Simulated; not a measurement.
Several starts with the same atoms were relaxed. HfOF2. Multiplicity 1 throughout.

Level of theory: PBE0-D3(BJ)/def2-TZVP with def2 ECPs, restricted as run.

```json
[
 {"": "A", "start": "pyramidal, angles summing to 284°", "first stationary point": "minimum", "final structure": "same bonds, pyramidal, angles summing to 338°", "point group": "Cs", "ΔE (kcal/mol)": "0.0"},
 {"": "B", "start": "trigonal planar", "first stationary point": "first-order saddle (C2v; trigonal planar; against the end: sorted bond angles differing by up to 13°)", "final structure": "same bonds, pyramidal, angles summing to 338°", "point group": "Cs", "ΔE (kcal/mol)": "0.0"},
 {"": "C", "start": "T-shaped, trans F/F", "first stationary point": "first-order saddle (C2v; trigonal planar; against the end: sorted bond angles differing by up to 13°)", "final structure": "same bonds, pyramidal, angles summing to 338°", "point group": "Cs", "ΔE (kcal/mol)": "0.0"},
 {"": "D", "start": "T-shaped, trans F/O", "first stationary point": "minimum", "final structure": "same bonds, pyramidal, angles summing to 338°", "point group": "Cs", "ΔE (kcal/mol)": "0.0"}
]
```

A symmetric start tends to keep its symmetry and may stop on a saddle point; such points were followed down their imaginary modes. ΔE is the electronic energy of the final structure above the lowest one found. Bonds are judged by distance (1.2 times the sum of covalent radii, 1.32 for bridging hydrogen, 1.5 where pieces are held stiffly; atoms across a flat four-ring of two O, N, S or halogen bridges, and doubly bridged s-block atoms, are not joined). An optimiser finds the nearest stationary point, so a lower structure may exist.
Spin–orbit coupling is left out, which matters for heavy atoms.
D: The run left the plane of its flat start without a push: numerical noise or an electronic solution of lower symmetry broke it.
